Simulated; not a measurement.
The numbers below are computed, except where a source is named.
All-electron atom: Md75+ in [Ar] 3d8 (the NIST ground configuration).

Code: a radial shooting solver on a logarithmic mesh with Libxc functionals. Model: scalar-relativistic Kohn-Sham, BLYP, spin-polarised, spherical densities, finite nucleus; open shells are filled with parallel spins first (spin-orbit coupling, left out, can overturn this in heavy ions); Fermi nuclear charge, rms radius 5.89 fm (estimated from 0.836 A^(1/3) + 0.57 fm).

Energy parts (eV):
part                       energy
total                  -808199.81
kinetic                1024195.49
electron-nucleus      -1923251.10
Hartree                 100210.39
exchange-correlation     -9354.60

Orbitals (lengths in bohr, moments of r in powers of bohr):
[
 {"orbital": "1s up", "occ.": "1", "eigenvalue (eV)": "-151892.5", "<1/r>": "146.8"},
 {"orbital": "1s down", "occ.": "1", "eigenvalue (eV)": "-151892.3", "<1/r>": "146.8"},
 {"orbital": "2s up", "occ.": "1", "eigenvalue (eV)": "-33921.22", "<1/r>": "34.77"},
 {"orbital": "2s down", "occ.": "1", "eigenvalue (eV)": "-33909.99", "<1/r>": "34.78"},
 {"orbital": "2p up", "occ.": "3", "eigenvalue (eV)": "-28253.47", "<1/r>": "27.37"},
 {"orbital": "2p down", "occ.": "3", "eigenvalue (eV)": "-28243.28", "<1/r>": "27.37"},
 {"orbital": "3s up", "occ.": "1", "eigenvalue (eV)": "-12532.16", "<1/r>": "13.05"},
 {"orbital": "3s down", "occ.": "1", "eigenvalue (eV)": "-12516.83", "<1/r>": "13.04"},
 {"orbital": "3p up", "occ.": "3", "eigenvalue (eV)": "-10955.40", "<1/r>": "11.01"},
 {"orbital": "3p down", "occ.": "3", "eigenvalue (eV)": "-10940.91", "<1/r>": "11.00"},
 {"orbital": "3d up", "occ.": "5", "eigenvalue (eV)": "-9873.403", "<1/r>": "10.09"},
 {"orbital": "3d down", "occ.": "3", "eigenvalue (eV)": "-9855.557", "<1/r>": "10.09"}
]

The highest occupied level is 3d down at -9855.6 eV. The spin density at the nucleus is -264.5 e/bohr^3 (1s -36.4, 2s -611.0, 3s 382.9). Spin moment in Bohr magnetons: 2. For comparison, the ionisation energy in NIST's Atomic Spectra Database is 9810 eV (theoretical). In exact Kohn-Sham theory the highest level is minus the ionisation energy, but local and semilocal functionals leave it too shallow, through self-interaction and a potential that decays too fast; potentials with the right tail come closer. Summed over all electrons, <r^2> = 0.3039 bohr^2, which gives a Langevin (diamagnetic) susceptibility term of -0.241 x 10^-6 cm^3/mol. The density falls to 0.001 e/bohr^3 at r = 0.45 bohr. The electron density at the nucleus is 1.483e+07 e/bohr^3 (large components only).

Run time: the calculation behind this took 0.15 s of wall time on one thread (processor not recorded).
